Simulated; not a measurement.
Values are calculated unless marked as measured or tabulated.
All-electron atom: Sm III in [Xe] 4f5.75 6s0.25 (fractional occupations, a model configuration). Level of theory: Dirac Kohn-Sham, PBE, spin-unpolarised, spherical densities, finite nucleus; open shells are shared between the two j in proportion to 2j + 1; Fermi nuclear charge, rms radius 5.0819 fm (a radial shooting solver on a logarithmic mesh with Libxc functionals).

Unscreened Slater integrals over Kohn-Sham orbitals (eV). Large and small components are both included. Empty in this configuration: 5d3/2.

integral,value
"F0(6s1/2,6s1/2)",6.8863
"F0(6s1/2,4f7/2)",8.8866
"G3(6s1/2,4f7/2)",0.42667
"F0(6s1/2,4f5/2)",8.8964
"G3(6s1/2,4f5/2)",0.41628
"F0(6s1/2,5p3/2)",8.4318
"G1(6s1/2,5p3/2)",0.77395
"F0(6s1/2,5d3/2)",7.8256
"G2(6s1/2,5d3/2)",2.3804
"F0(4f7/2,4f7/2)",26.260
"F2(4f7/2,4f7/2)",12.080
"F4(4f7/2,4f7/2)",7.5025
"F6(4f7/2,4f7/2)",5.3762
"F0(4f7/2,4f5/2)",26.442
"F2(4f7/2,4f5/2)",12.174
"F4(4f7/2,4f5/2)",7.5632
"G2(4f7/2,4f5/2)",12.152
"G4(4f7/2,4f5/2)",7.5499
"G6(4f7/2,4f5/2)",5.4110
"F0(4f7/2,5p3/2)",17.411
"F2(4f7/2,5p3/2)",6.2322
"G2(4f7/2,5p3/2)",3.5591
"G4(4f7/2,5p3/2)",2.6790
"F0(4f7/2,5d3/2)",12.656
"F2(4f7/2,5d3/2)",3.3562
"G3(4f7/2,5d3/2)",1.4490
"G5(4f7/2,5d3/2)",1.0753
"F0(4f5/2,4f5/2)",26.627
"F2(4f5/2,4f5/2)",12.271
"F4(4f5/2,4f5/2)",7.6258
"F0(4f5/2,5p3/2)",17.466
"F2(4f5/2,5p3/2)",6.1971
"G2(4f5/2,5p3/2)",3.4918
"G4(4f5/2,5p3/2)",2.6365
"F0(4f5/2,5d3/2)",12.679
"F2(4f5/2,5d3/2)",3.3180
"G1(4f5/2,5d3/2)",1.8759
"G3(4f5/2,5d3/2)",1.4114
"F0(5p3/2,5p3/2)",14.741
"F2(5p3/2,5p3/2)",7.9440
"F0(5p3/2,5d3/2)",11.621
"F2(5p3/2,5d3/2)",5.5389
"G1(5p3/2,5d3/2)",6.4881
"G3(5p3/2,5d3/2)",3.9836
"F0(5d3/2,5d3/2)",9.9520
"F2(5d3/2,5d3/2)",5.1431

Run time: the run behind this took 0.16 s (wall time) on one thread (processor not recorded).
